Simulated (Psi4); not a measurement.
Someone meant to run CCSD/def2-SV(P) in Psi4 on Cl (SMILES [Cl+]), charge +1, triplet.

Input for Psi4:
```
memory 2 GB

molecule {
1 5
  Cl    0.00000000    0.00000000    0.00000000
}

set basis def2-sv(p)
set reference uhf

energy('ccsd')
print_variables()
```

It wrote (shortened):

```
   => Loading Basis Set <=

    Name: DEF2-SV(P)
    Role: ORBITAL
    Keyword: BASIS

         ---------------------------------------------------------
                                   SCF
               by Justin Turney, Rob Parrish, Andy Simmonett
                          and Daniel G. A. Smith
                              UHF Reference
         ---------------------------------------------------------

  ==> Geometry <==

    Molecular point group: d2h
    Geometry (in Angstrom), charge = 1, multiplicity = 5:

       Center              X                  Y                   Z               Mass
    ------------   -----------------  -----------------  -----------------  -----------------
         CL           0.000000000000     0.000000000000     0.000000000000    34.968852682000

  Running in d2h symmetry.

  Rotational constants: A = ************  B = ************  C = ************ [cm^-1]
  Rotational constants: A = ************  B = ************  C = ************ [MHz]
  Nuclear repulsion =    0.000000000000000

  Charge       = 1
  Multiplicity = 5
  Electrons    = 16
  Nalpha       = 10
  Nbeta        = 6

  ==> Algorithm <==

  SCF Algorithm Type is PK.
  DIIS enabled.
  MOM disabled.
  Fractional occupation disabled.
  Guess Type is CORE.
  Energy threshold   = 1.00e-08
  Density threshold  = 1.00e-08
  Integral threshold = 1.00e-12

  ==> Primary Basis <==

  Basis Set: DEF2-SV(P)
    Blend: DEF2-SV(P)
    Number of shells: 8
    Number of basis functions: 18
    Number of Cartesian functions: 19
    Spherical Harmonics?: true
    Max angular momentum: 2

  ==> Integral Setup <==

  Using in-core PK algorithm.
   Calculation information:
      Number of atoms:                   1
      Number of AO shells:               8
      Number of primitives:             18
      Number of atomic orbitals:        19
      Number of basis functions:        18

      Integral cutoff                 1.00e-12
      Number of threads:                 1

  Performing in-core PK
  Using 29412 doubles for integral storage.
  We computed 666 shell quartets total.
  Whereas there are 666 unique shell quartets.

  ==> DiskJK: Disk-Based J/K Matrices <==

    J tasked:                  Yes
    K tasked:                  Yes
    wK tasked:                  No
    Schwarz Cutoff:          1E-12

  Minimum eigenvalue in the overlap matrix is 1.1597765220E-01.
  Reciprocal condition number of the overlap matrix is 5.3524424363E-02.
[...]
  @UHF Final Energy:  -458.04980397045478
    Total Energy =                       -458.0498039704547750
[...]
              1   0        -0.0004198733
              3   6        -0.0004179107
              1   1        -0.0000283596

    Largest TIJAB Amplitudes:
      9   5   3   1         0.0316235861
      7   5   4   1         0.0316235861
      9   5   7   5        -0.0193575501
      7   5   6   5        -0.0193575501
      9   7   7   6        -0.0193423121
      9   5   3   2         0.0191047612
      7   5   4   2        -0.0191047612
      9   7   4   3         0.0179661624
      5   2   5   0        -0.0127668247
      7   2   6   0        -0.0123819321

    Largest Tijab Amplitudes:
      5   4  11   9        -0.0028627376
      5   3  11   7        -0.0028467966
      4   3   9   7        -0.0028467966
      5   3  11   6        -0.0021539701
      4   3   9   6        -0.0021539701
      5   4  10   9        -0.0020926729
      5   4  11   8        -0.0020926729
      5   3  10   7        -0.0020813113
      4   3   8   7        -0.0020813113
      3   2   6   0        -0.0019487968

    Largest TIjAb Amplitudes:
      5   2   1   6         0.0627798181
      7   2   4   6        -0.0545485651
      9   2   3   6        -0.0545485651
      5   2   3  10        -0.0520345823
      5   2   4   8        -0.0520345823
      7   2   2   8         0.0501732220
      9   2   2  10        -0.0501732220
      7   2   1   8        -0.0314140772
      9   2   1  10        -0.0314140772
      3   2   1   3        -0.0313675083

    SCF energy       (wfn)                    = -458.049803970454775
    Reference energy (file100)                = -458.049803970454718

    Opposite-spin MP2 correlation energy      =   -0.051913234573019
    Same-spin MP2 correlation energy          =   -0.015949418782948
    Singles MP2 correlation energy            =   -0.000000000000000
    MP2 correlation energy                    =   -0.067862653355967
      * MP2 total energy                      = -458.117666623810692

    Opposite-spin CCSD correlation energy     =   -0.070083766594123
    Same-spin CCSD correlation energy         =   -0.017078516794332
    Singles CCSD correlation energy           =    0.000000000000000
    CCSD correlation energy                   =   -0.087162283388455
      * CCSD total energy                     = -458.136966253843184

  Variable Map:
  ----------------------------------------------------------------------------
[...]
  Array Variable Map:
  ----------------------------------------------------------------------------
[...]
[...]
```

Problem. What went wrong, and how is it mended?

Solution. The multiplicity was typed as 5. The run ends without an error, but with the wrong result: -458.13697 Eh against -459.00180 Eh for the correct input (542.7 kcal/mol). Signs: <S^2> 6.00 in place of 2.01. Mend: 1 3.
```diff
 molecule {
-1 5
+1 3
```
